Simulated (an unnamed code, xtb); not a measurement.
Two structures of CBeKO2+

Structure I is a singlet given by its coordinates and structure II is a singlet given by its coordinates. Both are isolated ions in the gas phase, relaxed with B3LYP-D3(BJ)/def2-SVP.

I (Å):

```yaml
atoms:
  - { symbol: C, position_ang: [-0.2581, -0.4907, -0.0412] }
  - { symbol: Be, position_ang: [-1.2205, 0.1913, -1.5086] }
  - { symbol: K, position_ang: [2.0399, 0.6803, 1.1302] }
  - { symbol: O, position_ang: [-1.3093, -1.0491, -0.5582] }
  - { symbol: O, position_ang: [0.0265, 0.6557, -0.7304] }
```

Close contacts (Å): C1–Be2 1.88, C1–K3 2.83, C1–O4 1.30, C1–O5 1.37, Be2–O4 1.57, Be2–O5 1.54, K3–O5 2.74.

II (Å):

```xyz
5

C     0.3882    0.6640   -0.2470
Be    0.1355    1.0775    1.3200
K    -2.1067   -0.4956   -1.7633
O     0.5123    0.3491   -1.3794
O    -0.9161    0.5238    0.4706
```

Close contacts (Å): C1–Be2 1.64, C1–K3 3.14, C1–O4 1.18, C1–O5 1.50, Be2–O5 1.46, K3–O4 2.78, K3–O5 2.73.

Energies in hartree; the thermal terms are from B3LYP-D3(BJ)/def2-SVP harmonic frequencies (ideal gas, rigid rotor, one conformer each, 298.15 K, 1 atm) and include the zero-point energy:

|  | I | II |
| --- | --- | --- |
| E, CCSD(T)/def2-TZVPP | −802.190165 | −802.188150 |
| zero-point energy | 0.012781 | 0.013068 |
| H(298 K) − E | 0.019182 | 0.019743 |
| G(298 K) − E | −0.017088 | −0.017078 |

Work out ΔE, ΔE₀, ΔH and ΔG for I → II in kJ/mol (1 Eh = 2625.50 kJ/mol) and the equilibrium ratio [II]/[I].

1. ΔE = −802.188150 − (−802.190165) = +0.002015 Eh = +5.29 kJ/mol.
2. ΔE₀ = ΔE + ΔZPE = +0.002015 + (+0.000287) Eh = +6.04 kJ/mol.
3. ΔH = ΔE + (+0.000561) Eh = +6.76 kJ/mol.
4. ΔG = ΔE + (+0.000010) Eh = +5.32 kJ/mol, so ΔS = (ΔH − ΔG)/T = +4.9 J/(mol K).
5. kT = 0.9442 mEh, so K = [II]/[I] = exp(−ΔG/kT) = exp(−2.14) ≈ 0.12.

Structure I is favoured at this temperature. An error of 4 kJ/mol in ΔG would change K by a factor of 5. B3LYP-D3(BJ)/def2-SVP, MP2/def2-TZVPP gave ΔE the other sign. Large T1 diagnostics make the coupled-cluster value less sure. Mirror images and further conformers aren't counted.

Other levels gave ΔE = −20.2 (B3LYP-D3(BJ)/def2-SVP); +29.7 (HF/def2-TZVPP); −10.0 (MP2/def2-TZVPP) kJ/mol. The correlated steps freeze 8 core orbitals; the last core shell of Be and K is correlated, in a basis made for valence electrons. Programs: unnamed code.

Cost: 12 timed runs behind this (inputs of 5 atoms) took 0.12 to 65 s of wall time each (median 12 s), on one thread of Arm Neoverse V1. The hosts were shared, so the times are rough. The unnamed code was a development build.
